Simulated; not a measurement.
Forces on Sm(fmdH)3 (C3H9N6Sm) at its r2SCAN-D4/def2-SVP geometry. The state is a sextet with charge 0.

In the def2 sets Sm takes a core potential; there is no spin–orbit coupling. With an open 4f shell the SCF may have ended on a state above the lowest. At PBE-D4/def2-TZVP the charge 0 sextet is spin-contaminated (final ⟨S²⟩ up to 8.89, 8.75 for a pure state). No other spin state of charge 0 was run.

PBE-D4/def2-TZVP, largest force 0.45 eV/Å:

```xyz
19
positions Å, forces eV/Å
Sm    0.190   -0.072    0.052   -0.052    0.020   -0.006
N    -1.393   -0.750    1.782    0.121   -0.017    0.074
C    -2.261   -1.174    0.872   -0.428   -0.085    0.104
N    -1.855   -1.314   -0.383    0.100   -0.136   -0.050
H    -1.807   -0.623    2.700   -0.014    0.033    0.067
H    -3.316   -1.390    1.153    0.122    0.035   -0.043
H    -2.599   -1.576   -1.023   -0.047    0.018   -0.078
N     2.372    0.150    1.101   -0.057    0.079    0.074
C     2.810   -0.984    0.569    0.388   -0.132    0.067
N     1.983   -1.694   -0.186   -0.068   -0.036   -0.085
H     3.076    0.654    1.631    0.039    0.061    0.032
H     3.852   -1.331    0.752   -0.131    0.043   -0.024
H     2.384   -2.561   -0.531    0.009   -0.081   -0.026
N    -0.653    2.203   -0.127    0.143    0.050    0.110
C    -0.582    2.171   -1.451   -0.223    0.305   -0.239
N     0.105    1.195   -2.030    0.123   -0.065   -0.008
H    -1.253    2.941    0.229   -0.071    0.021    0.048
H    -1.107    2.937   -2.064    0.053   -0.094    0.073
H     0.054    1.217   -3.044   -0.008   -0.020   -0.090
```

r2SCAN-D4/def2-TZVP, largest force 0.37 eV/Å:

```
Sm -0.055 0.024 -0.010
N -0.145 -0.046 0.005
C -0.276 -0.040 0.061
N -0.127 -0.037 0.084
H 0.104 -0.019 -0.239
H 0.347 0.080 -0.096
H 0.179 0.072 0.159
N 0.148 -0.077 0.003
C 0.259 -0.086 0.042
N 0.155 -0.018 0.051
H -0.184 -0.132 -0.135
H -0.350 0.116 -0.062
H -0.098 0.220 0.087
N -0.032 0.092 -0.110
C -0.159 0.183 -0.148
N -0.078 0.120 -0.036
H 0.142 -0.189 -0.097
H 0.168 -0.257 0.198
H 0.003 -0.006 0.242
```

Wall times with 19 atoms in the input: PBE-D4/def2-TZVP single point, 2 min; r2SCAN-D4/def2-TZVP single point, 4.8 min. They ran on 4 threads of Arm Neoverse V2. Launch command: `dft run in.yaml --threads 4 --pin off --events-out ev --progress --plain --max-ram 6963MiB`. The times give a sense of scale, and aren't a controlled comparison. The hosts were shared, and the program was a development build.
